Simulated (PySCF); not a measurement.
Ge(Me)(SH)3 (CH6GeS3), SMILES [CH3][Ge]([SH])([SH])[SH]. Atoms are numbered in the order given.

```xyz
11

C     -2.0706    -0.7146     0.0078
Ge    -0.2257    -0.0752    -0.0076
S      1.0264    -1.7664    -0.8042
S     -0.1780     1.7946    -1.2460
S      0.5702     0.5284     2.0089
H     -2.7189     0.0631     0.4351
H     -2.3929    -0.9404    -1.0194
H     -2.1389    -1.6247     0.6205
H      2.1961    -1.1039    -0.6534
H      1.0762     2.1291    -0.8648
H      0.9275    -0.7347     2.3401
```

Coordinates come from a B3LYP-D3(BJ)/def2-SVP optimisation. The values are those of a single conformer.

Calculation: PBE/def2-TZVP in PySCF.

ESP charges are fitted to the potential on shells at 1.4 to 2.0 van der Waals radii. Atomic charges (e):

```csv
atom,ESP fit,meta-Löwdin,Löwdin,IAO
C1,-0.35,-0.55,-0.50,-0.68
Ge2,0.33,0.65,-0.25,0.70
S3,-0.30,-0.30,0.06,-0.30
S4,-0.28,-0.29,0.07,-0.29
S5,-0.30,-0.30,0.05,-0.29
H6,0.12,0.15,0.14,0.17
H7,0.16,0.14,0.13,0.17
H8,0.12,0.14,0.13,0.17
H9,0.15,0.12,0.05,0.11
H10,0.18,0.12,0.05,0.11
H11,0.16,0.12,0.05,0.11
```
